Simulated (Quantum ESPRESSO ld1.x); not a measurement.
Results of a calculation; reference values are marked as such.
Species: Bk IV. Configuration: [Rn] 5f(up 6.5, down 1.5) (fractional occupations, a model configuration). Level of theory: scalar-relativistic Kohn-Sham, LDA (Slater exchange, Perdew-Wang correlation), spin-polarised, spherical densities, point nucleus (ld1.x of Quantum ESPRESSO 7.5).

Normalised radial functions P(r) = r R(r), r in bohr:

r         5d down    5f up
0.002237   0.0003   0.0000
0.002583   0.0004   0.0000
0.002983   0.0006   0.0000
0.003473   0.0009   0.0000
0.004011   0.0014   0.0000
0.004632   0.0020   0.0000
0.005393   0.0030   0.0000
0.006228   0.0043   0.0000
0.007193   0.0062   0.0001
0.008307   0.0089   0.0001
0.00967    0.0131   0.0002
0.01117    0.0187   0.0003
0.0129     0.0266   0.0005
0.01501    0.0382   0.0008
0.01734    0.0533   0.0013
0.02003    0.0737   0.0022
0.02313    0.1007   0.0035
0.02692    0.1377   0.0058
0.03109    0.1821   0.0093
0.03591    0.2358   0.0147
0.04181    0.3018   0.0235
0.04828    0.3699   0.0360
0.05576    0.4376   0.0541
0.0644     0.4955   0.0796
0.07497    0.5316   0.1165
0.08658    0.5255   0.1626
0.09999    0.4643   0.2200
0.1164     0.3276   0.2913
0.1344     0.1293   0.3646
0.1553    -0.1198   0.4353
0.1793    -0.3841   0.4918
0.2087    -0.6214   0.5196
0.2411    -0.7438   0.4999
0.2784    -0.7155   0.4231
0.3241    -0.4984   0.2743
0.3743    -0.1363   0.0744
0.4323     0.3145  -0.1662
0.4992     0.7625  -0.4210
0.5812     1.1285  -0.6701
0.6712     1.3048  -0.8553
0.7751     1.2976  -0.9692
0.9024     1.1274  -1.0046
1.042      0.8792  -0.9648
1.204      0.6154  -0.8705
1.39       0.3865  -0.7425
1.618      0.2092  -0.5929
1.869      0.1032  -0.4541
2.158      0.0445  -0.3292
2.513      0.0155  -0.2192
2.902      0.0048  -0.1384
3.351      0.0012  -0.0803
3.87       0.0002  -0.0421
4.505      0.0000  -0.0188
5.203      0.0000  -0.0076

5d down: eigenvalue -149.10 eV, 2 radial nodes at r = 0.145, 0.392 bohr, <r> = 0.787 bohr, 90 % of the charge inside 1.14 bohr. 5f up: eigenvalue -33.209 eV, 1 radial node at r = 0.392 bohr, <r> = 1.15 bohr, 90 % of the charge inside 1.82 bohr.

Time and hardware: the calculation behind this took 1.1 s of wall time on one thread of Intel Xeon at 2.6 GHz. The host was shared, so the time is rough.
